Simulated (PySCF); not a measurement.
Below is a simulated gas-phase P 2p photoelectron spectrum of `C[O][GeH2][PH2]`.

Every computed line was given a Gaussian of 0.6 eV full width at half maximum and an area set by the number of equivalent atoms (split 2:1 within a doublet); the highest printed point is 100. Level of theory: PySCF, delta-SCF UKS SCAN, pcX-2 on the ionised atom, pcseg-1 elsewhere, spin-free X2C.

binding energy (eV), intensity and a bar:
```
    135.6          0 
    135.7          1 
    135.8          2 #
    135.9          6 ##
    136.0         15 ####
    136.1         30 #########
    136.2         51 ###############
    136.3         74 ######################
    136.4         93 ############################
    136.5        100 ##############################
    136.6         92 ############################
    136.7         74 ######################
    136.8         53 ################
    136.9         36 ###########
    137.0         30 #########
    137.1         32 ##########
    137.2         40 ############
    137.3         48 ##############
    137.4         50 ###############
    137.5         45 ##############
    137.6         35 ###########
    137.7         24 #######
    137.8         13 ####
    137.9          7 ##
    138.0          3 #
    138.1          1 
    138.2          0
```

**Question.** How many maxima does the curve show, and how many computed lines lie under it?

**Answer.** The curve has 2 maxima (at 136.5 and 137.4 eV). Under it lie 2 lines from 1 inequivalent phosphorus site, drawn as a 2p3/2, 2p1/2 pair.

**Question.** Decompose the envelope and assign each component. Numbering: `[CH3:1][O:2][GeH2:3][PH2:4]`.

**Answer.** 
| position (eV) | relative area | line | atoms | environment |
| --- | --- | --- | --- | --- |
| 136.50 | 0.67 | P 2p3/2 | P4 | three-coordinate phosphorus |
| 137.39 | 0.33 | P 2p1/2 | P4 | three-coordinate phosphorus |

**Question.** What are the centre and the root-mean-square width of the whole band?

**Answer.** The area-weighted mean of the lines is 136.79 eV. Their own spread about it is 0.42 eV (rms) and each Gaussian has σ = 0.6/2.355 = 0.25 eV; the variances add, which gives 0.49 eV.

Shake-up satellites, vibrational structure and lifetime widths aren't simulated. Spin–orbit and ligand-field terms were added within each 2p shell after the spin-free SCF. 2p1/2 minus 2p3/2 (ligand field included): P 0.89 eV. The structure is a single PBE0-D3(BJ)/def2-SVP conformer in the gas phase; no vibrational or solvent corrections.

The values belong to the conformer `[CH3:1][O:2][GeH2:3][PH2:4]`: C1–O2–Ge3–P4 -179°, H–P4–Ge3–O2 -167°, H–P4–Ge3–O2 -74°.

Timing: the PySCF run behind this (11 atoms in its input) took 22 s of wall time on one thread (processor not recorded).
